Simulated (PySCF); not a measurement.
Ranking problems on computed properties.

Each SMILES stands for a single optimised conformer of the isolated species, non-relativistic unless stated. Electronic properties by PySCF.

Dipoles, sizes and rotational constants follow the conformer. The torsions of the flexible species, by atom-mapped SMILES:
- `[CH3:1][C@@H:2]([CH2:3][CH:4]=[O:5])[C:6]([NH2:7])=[O:8]`: C1–C2–C3–C4 -164°, C2–C3–C4–O5 2°, C1–C2–C6–N7 144°, H–N7–C6–C2 16°, H–N7–C6–C2 174°
- `[CH3:1][NH:2][SiH2:3][CH2:4][CH2:5][c:6]1[n:7][cH:8][cH:9][o:10]1`: C1–N2–Si3–C4 55°, N2–Si3–C4–C5 151°, Si3–C4–C5–C6 55°, C4–C5–C6–N7 92°
- `[CH3:1][CH:2]([CH3:3])[C@H:4]([CH3:5])[NH:6][CH:7]=[O:8]`: C1–C2–C4–C5 177°, C2–C4–N6–C7 -113°, C4–N6–C7–O8 0°
- `[CH3:1][C:2](=[O:3])[c:4]1[n:5][n:6]([CH3:7])[n:8][c:9]1[F:10]`: C1–C2–C4–N5 6°
- `[Cl:1][CH2:2][Si@H:3]([Cl:4])[SiH2:5][CH2:6][CH:7]([Cl:8])[Cl:9]`: Cl1–C2–Si3–Cl4 173°, C2–Si3–Si5–C6 147°, Si3–Si5–C6–C7 85°, Si5–C6–C7–Cl8 -52°
- `[CH3:1][O:2][CH2:3][CH2:4][O:5][CH2:6][C:7]#[N:8]`: C1–O2–C3–C4 -176°, O2–C3–C4–O5 -79°, C3–C4–O5–C6 76°, C4–O5–C6–C7 69°

(1) Rank by HOMO energy, lowest first (PBE0/pcSseg-1 at GFN2-xTB geometries).
A. `O=c1c(cc1=O)C#CC#CC`
B. `C[C@@H](CC=O)C(N)=O`
C. `C=NC#N`
D. `CN[SiH2]CCC1=NC=CO1`

(2) Rank by dipole moment, highest first (PBE0/pcSseg-1 at GFN2-xTB geometries).
A. `C=NC#N`
B. `CC(C)[C@H](C)NC=O`
C. `CC#CC#Cc1cc(=O)c1=O`
D. `CC(=O)c1nn(C)nc1F`
E. `CN[SiH2]CCC1=NC=CO1`
F. `C#CC(C)C`
G. `C[C@@H](CC=O)C(N)=O`

(3) By how much do the two ends of that ranking differ?

(4) Rank by HOMO–LUMO gap, highest first (PBE0/pcSseg-1 at GFN2-xTB geometries).
A. `C[C@@H](CC=O)C(N)=O`
B. `C=NC#N`
C. `CC#CC#Cc1cc(=O)c1=O`
D. `CN[SiH2]CCC1=NC=CO1`
E. `COCCOCC#N`
F. `O=C(C)c1nn(C)nc1F`
G. `ClC(Cl)C[SiH2][Si@@H](Cl)CCl`

(5) Give the two extremes of that set in kcal/mol.

(6) Rank by smallest rotational constant, lowest first (GFN2-xTB).
A. `CC#CC#Cc1cc(=O)c1=O`
B. `COCCOCC#N`
C. `CC(C)[C@H](C)NC=O`
D. `C=NC#N`
E. `ClC[Si@H](Cl)[SiH2]CC(Cl)Cl`

## Answers

(1) C (-8.25 eV), B (-7.26 eV), A (-7.04 eV), D (-6.59 eV).

(2) C (7.35 D), D (5.12 D), A (4.75 D), B (3.85 D), G (2.69 D), E (1.61 D), F (0.75 D).

(3) By 6.60 D, between `CC#CC#Cc1cc(=O)c1=O` and `C#CC(C)C`.

(4) E (8.26 eV), G (7.54 eV), D (6.63 eV), A (6.24 eV), F (6.04 eV), B (5.74 eV), C (3.93 eV).

(5) `CC#CC#Cc1cc(=O)c1=O`: 91 kcal/mol; `COCCOCC#N`: 190 kcal/mol.

(6) E (0.267 GHz), A (0.336 GHz), B (0.990 GHz), C (1.130 GHz), D (4.939 GHz).

Time and hardware: 9 timed runs behind this (PBE0/pcSseg-1 NMR shielding; inputs of 6 to 22 atoms) took 5.5 s to 1.8 min of wall time each (median 31 s), on one thread of various AMD EPYC, Arm Neoverse and Intel Xeon processors (where recorded). Some hosts were shared with other jobs, which can slow a run.
